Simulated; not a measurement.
All-electron atom: W+ in [Xe] 4f14 5d4 6s1 (the NIST ground configuration).

Calculated with a radial shooting solver on a logarithmic mesh with Libxc functionals: scalar-relativistic Kohn-Sham, MS2 meta-GGA, spin-polarised, spherical densities, finite nucleus; open shells are filled with parallel spins first (spin-orbit coupling, left out, can overturn this in heavy ions); meta-GGA in the generalised Kohn-Sham scheme; Fermi nuclear charge, rms radius 5.3658 fm.

Energy parts (hartree):
total: -16139.2984
kinetic: 17778.2455
electron-nucleus: -39882.1788
Hartree: 6286.2110
exchange-correlation: -321.5762

Orbitals (lengths in bohr, moments of r in powers of bohr; r(max) is where P^2 peaks):
orbital  occ.  eigenvalue (hartree)   r(max)
1s up       1             -2555.127  0.01145
1s down     1             -2555.127  0.01145
2s up       1             -441.5761  0.06562
2s down     1             -441.5711  0.06562
2p up       3             -386.0323  0.05390
2p down     3             -386.0278  0.05390
3s down     1             -102.0989   0.1850
3s up       1             -102.0985   0.1850
3p up       3             -85.59133   0.1832
3p down     3             -85.59065   0.1833
3d up       5             -66.64103   0.1495
3d down     5             -66.63709   0.1495
4s up       1             -21.37377   0.4207
4s down     1             -21.36639   0.4207
4p up       3             -15.94949   0.4411
4p down     3             -15.94292   0.4412
4d up       5              -9.07314   0.4522
4d down     5              -9.06545   0.4523
5s up       1              -3.20003   0.9643
5s down     1              -3.13941   0.9607
5p up       3              -1.89298    1.095
5p down     3              -1.81056    1.088
4f up       7              -1.48895   0.4291
4f down     7              -1.47310   0.4289
6s up       1              -0.47891    2.537
5d up       4              -0.46910    1.498
5d down     0              -0.34759    1.459
6p up       0              -0.26721    3.234

The highest occupied level is 5d up at -12.765 eV. The density falls to 0.001 e/bohr^3 at r = 4.26 bohr. The electron density at the nucleus is 1.515e+06 e/bohr^3 (large components only).

Cost: the calculation behind this took 0.36 s (wall time) on one thread (processor not recorded).
